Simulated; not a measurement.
Problem. These are the eigenvalues of the occupied orbitals of an atom or ion with whole-number occupations (eV). Calculated with a radial shooting solver on a logarithmic mesh with Libxc functionals: scalar-relativistic Kohn-Sham, SCAN, spin-polarised, spherical densities, finite nucleus; meta-GGA in the generalised Kohn-Sham scheme; Fermi nuclear charge, rms radius of each element as measured or else 0.836 A^(1/3) + 0.57 fm.

orbital  eigenvalue
1s down   -135640.8
1s up     -135640.8
2s up     -26046.75
2s down   -26046.71
2p up     -21127.77
2p down   -21127.74
3s up     -6735.122
3s down   -6734.676
3p up     -5385.053
3p down   -5384.535
3d up     -4321.406
3d down   -4320.935
4s up     -1796.712
4s down   -1796.338
4p up     -1355.527
4p down   -1355.204
4d up     -948.6079
4d down   -948.2118
4f up     -533.2947
4f down   -532.6556
5s up     -421.1364
5s down   -419.2742
5p up     -281.4352
5p down   -279.1023
5d up     -143.5729
5d down   -141.0177
6s up      -70.9184
6s down    -69.8457
6p up      -39.2911
6p down    -38.0602
5f up      -19.3183
5f down    -16.9966

Which element is it, and in what charge state? The configuration may be excited. Open shells, if any, are filled with parallel spins first.

Solution. Z = 98, californium, charge +2: Cf2+ in [Rn] 5f10. The list shows which subshells hold electrons but not how many an open one holds; the 1s level, -4984.7 hartree, gives Z - s = 99.8 by -(Z - s)^2/2, which with screening and relativity narrows Z to a few neighbours, and the depths of the outer levels then fix element, charge and occupations together.

Run time: the run behind this took 0.41 s on one thread (processor not recorded).
